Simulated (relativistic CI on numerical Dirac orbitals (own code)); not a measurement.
# Inner-shell lines of Hg XLIX

Computed by Dirac-Coulomb-Breit CI, separate exchange-only KLI orbitals for each configuration, QED by a radiative potential, valence Slater integrals scaled by 0.85 (own radial code, finite nucleus).

Configuration list (outside the closed core 1s2 2p6 3s2 3p6 3d10): 2s²4s²4p², 2s4s²4p³, 2s4s²4p²5p, 2s4s4p³5p, 2s4s4p⁴, 2s²4s4p³. Levels of other configurations are missing.

The table holds the strongest lines. The upper levels have an inner-shell vacancy. Auger decay, open to those above the ionisation limit, is not computed, and radiative decays to configurations outside the model are missing too. Absolute energies can be off by a few tenths of a per cent, and at this charge the scaling can make term splittings too narrow, so close lines can change order. LS names give the leading component, which can be well under half, for lower levels too. Brackets number the levels in order of energy.

```csv
E (eV),Upper,Lower,A (s⁻¹),gA (s⁻¹)
14609.5,2s4s²4p³ ⁵S°2 [18],2s²4s²4p² ³P2 [6],8.18e+13,4.09e+14
14611.3,2s4s²4p³ ³S°1 [19],2s²4s²4p² ³P2 [6],1.60e+14,4.81e+14
14611.5,2s4s²4p³ ³P°2 [16],2s²4s²4p² ¹D2 [3],1.13e+14,5.64e+14
14613.1,2s4s²4p³ ¹P°1 [17],2s²4s²4p² ¹D2 [3],2.00e+14,6.00e+14
14615.2,2s4s²4p³ ³D°3 [20],2s²4s²4p² ³P2 [6],1.51e+14,1.06e+15
14616.0,2s4s²4p³ ³P°2 [16],2s²4s²4p² ³P1 [2],1.14e+14,5.68e+14
14617.0,2s4s²4p³ ¹D°2 [21],2s²4s²4p² ³P2 [6],7.63e+13,3.82e+14
14757.2,2s4s4p⁴ ⁵P3 [24],2s²4s4p³ ³P°2 [4],6.57e+13,4.60e+14
14759.4,2s4s²4p³ ¹P°1 [17],2s²4s²4p² ³P0 [1],2.12e+14,6.37e+14
14760.8,2s4s²4p³ ³D°3 [20],2s²4s²4p² ¹D2 [3],5.71e+13,4.00e+14
14761.4,2s4s²4p³ ³S°1 [19],2s²4s²4p² ³P1 [2],2.62e+14,7.85e+14
14762.6,2s4s²4p³ ¹D°2 [21],2s²4s²4p² ¹D2 [3],2.65e+14,1.32e+15
14762.7,2s4s4p⁴ ³D1 [27],2s²4s4p³ ³D°1 [5],2.84e+14,8.51e+14
14763.2,2s4s4p⁴ ³P2 [25],2s²4s4p³ ³P°2 [4],2.55e+14,1.28e+15
14767.1,2s4s²4p³ ¹D°2 [21],2s²4s²4p² ³P1 [2],4.29e+13,2.15e+14
14767.6,2s4s²4p³ ³P°2 [30],2s²4s²4p² ³P2 [6],1.66e+14,8.32e+14
14768.7,2s4s²4p³ ³P°1 [23],2s²4s²4p² ¹D2 [3],1.34e+14,4.03e+14
14769.0,2s4s²4p³ ¹P°1 [31],2s²4s²4p² ³P2 [6],2.60e+14,7.80e+14
14775.4,2s4s4p⁴ ³S1 [26],2s²4s4p³ ³P°2 [4],1.36e+14,4.08e+14
15735.5,2s4s4p³5p ³D3 [69],2s²4s4p³ ³P°2 [4],6.22e+13,4.36e+14
15739.6,2s4s4p³5p ³D2 [75],2s²4s4p³ ³D°1 [5],6.15e+13,3.07e+14
15740.7,2s4s²4p²5p ³D°3 [50],2s²4s²4p² ¹D2 [3],6.41e+13,4.49e+14
15741.7,2s4s²4p²5p ⁵D°2 [48],2s²4s²4p² ³P1 [2],5.23e+13,2.61e+14
15748.0,2s4s²4p²5p ³D°3 [77],2s²4s²4p² ³P2 [6],6.59e+13,4.61e+14
15805.4,2s4s4p³5p ³P2 [83],2s²4s4p³ ³P°2 [4],4.59e+13,2.30e+14
15806.6,2s4s4p³5p ³D3 [84],2s²4s4p³ ³P°2 [4],7.30e+13,5.11e+14
15806.7,2s4s4p³5p ³P2 [90],2s²4s4p³ ³D°1 [5],5.54e+13,2.77e+14
15808.4,2s4s4p³5p ³P1 [85],2s²4s4p³ ³P°2 [4],9.11e+13,2.73e+14
15808.5,2s4s²4p²5p ³D°1 [45],2s²4s²4p² ³P0 [1],9.55e+13,2.86e+14
15810.8,2s4s²4p²5p ³D°2 [56],2s²4s²4p² ³P1 [2],9.13e+13,4.57e+14
15811.1,2s4s²4p²5p ¹F°3 [62],2s²4s²4p² ¹D2 [3],8.82e+13,6.17e+14
15812.5,2s4s4p³5p ³P2 [87],2s²4s4p³ ³P°2 [4],4.61e+13,2.31e+14
15814.4,2s4s²4p²5p ¹D°2 [65],2s²4s²4p² ¹D2 [3],6.07e+13,3.03e+14
15814.4,2s4s²4p²5p ³P°2 [99],2s²4s²4p² ³P2 [6],7.00e+13,3.50e+14
15814.8,2s4s²4p²5p ³D°3 [101],2s²4s²4p² ³P2 [6],7.08e+13,4.95e+14
```

The calculation behind this took 0.39 s on one thread (processor not recorded).
